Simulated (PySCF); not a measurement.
Spectrum to structure. Method used: TDDFT PBE0/def2-SVPD, vertical, gas phase, core orbitals frozen in the response in PySCF. Geometries: GFN2-xTB, one conformer each.

```json
{"state": "S1", "E (eV)": "5.23", "f": "0.047", "main configurations (H = HOMO, L = LUMO)": "H→L (97%)"}
{"state": "S2", "E (eV)": "5.89", "f": "0.025", "main configurations (H = HOMO, L = LUMO)": "H→L+1 (90%)"}
{"state": "S3", "E (eV)": "6.37", "f": "0.061", "main configurations (H = HOMO, L = LUMO)": "H→L+2 (66%), H→L+4 (18%)"}
{"state": "S4", "E (eV)": "6.54", "f": "0.016", "main configurations (H = HOMO, L = LUMO)": "H→L+3 (93%)"}
{"state": "S5", "E (eV)": "6.77", "f": "0.051", "main configurations (H = HOMO, L = LUMO)": "H→L+4 (72%), H→L+2 (20%)"}
{"state": "S6", "E (eV)": "6.93", "f": "0.127", "main configurations (H = HOMO, L = LUMO)": "H-1→L (54%), H-1→L+1 (19%), H→L+5 (18%)"}
```

Task: Which candidate is it? All have the formula C7H10O.
A. `O=C1[C@H]2CC[C@@H]1CC2`
B. `C1[C@]2(C)[C@H]([C@H]1C2)C=O`
C. `C=C[C@@H]1C=CO[C@@H]1C`
D. `C=CCC(=C)C(C)=O`
E. `COC1=CCCC=C1`

Result: C. Its S1, at 5.23 eV, is the highest among the candidates; the nearest of the others has S1 at 4.65 eV. S1 is HOMO→LUMO (97%). Löwdin shares by element: HOMO carbon 55% or more, oxygen 27% (atoms not listed hold the other 18%); LUMO carbon 71% or more (atoms not listed hold the other 29%). At the same level the other candidates give, for their lowest levels:
- `COC1=CCCC=C1`: 4.65 eV (f 0.069); 5.63 eV (f 0.007); 6.10 eV (f 0.012); 6.32 eV (f 0.045); 6.37 eV (f 0.036); T1 2.96 eV; HOMO -5.90, LUMO -0.47 eV
- `C[C@]12C[C@H](C1)[C@@H]2C=O`: 4.05 eV (f 0.000); 6.61 eV (f 0.007); 6.93 eV (f 0.006); 7.00 eV (f 0.018); 7.14 eV (f 0.015); T1 3.41 eV; HOMO -7.30, LUMO -0.95 eV
- `O=C1[C@H]2CC[C@@H]1CC2`: 4.33 eV (f 0.000); 6.42 eV (f 0.005); 6.96 eV (f 0.001); 7.17 eV (f 0.025); 7.28 eV (f 0.011); T1 3.76 eV; HOMO -6.86, LUMO -0.36 eV
- `C=CCC(=C)C(C)=O`: 3.66 eV (f 0.000); 5.18 eV (f 0.036); 5.63 eV (f 0.161); 6.34 eV (f 0.010); 6.80 eV (f 0.034); T1 3.17 eV; HOMO -7.29, LUMO -1.71 eV

Conformer computed: `[CH2:1]=[CH:2][C@@H:3]1[CH:4]=[CH:5][O:6][C@@H:7]1[CH3:8]`: C1–C2–C3–C4 -128°.
Triplets come from the Tamm–Dancoff approximation.

Cost: 5 timed runs behind this (TDDFT PBE0/def2-SVPD; inputs of 18 atoms) needed 52 to 76 s of wall time each (median 63 s), on one thread of various Arm Neoverse and Intel Xeon processors (where recorded). Some hosts were shared, so the times are rough.
